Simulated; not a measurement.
Coulomb parameter of the 5f shell of the americium ion Am2+ in the model configuration [Rn] 5f6 7p1, as a second difference U = [E(n + 0.5) + E(n - 0.5) - 2 E(n)] / (0.5)^2 with all orbitals relaxed. "Bare": the charge of the atom changes with n. "Screened": the 7p shell takes up the change at fixed total charge, which measures U(5f,5f) + U(7p,7p) - 2 U(5f,7p). Method: Dirac Kohn-Sham, PBE, spin-unpolarised, spherical densities, point nucleus; open shells are shared between the two j in proportion to 2j + 1; computed with a radial shooting solver on a logarithmic mesh with Libxc functionals.

\begin{tabular}{lrr}
case & configuration & E - E(n) (eV) \\ \hline
start & [Rn] 5f6 7p1 & 0.000 \\
bare +0.5 & [Rn] 5f6.5 7p1 & -9.570 \\
bare -0.5 & [Rn] 5f5.5 7p1 & 12.894 \\
screened +0.5 & [Rn] 5f6.5 7p0.5 & -4.623 \\
screened -0.5 & [Rn] 5f5.5 7p1.5 & 5.873 \\
\end{tabular}

U(bare) = 13.296 eV, U(screened by 7p) = 4.999 eV.

Timing: 5 timed runs behind this took 0.18 to 0.19 s of wall time each (median 0.19 s), on one thread (processor not recorded).
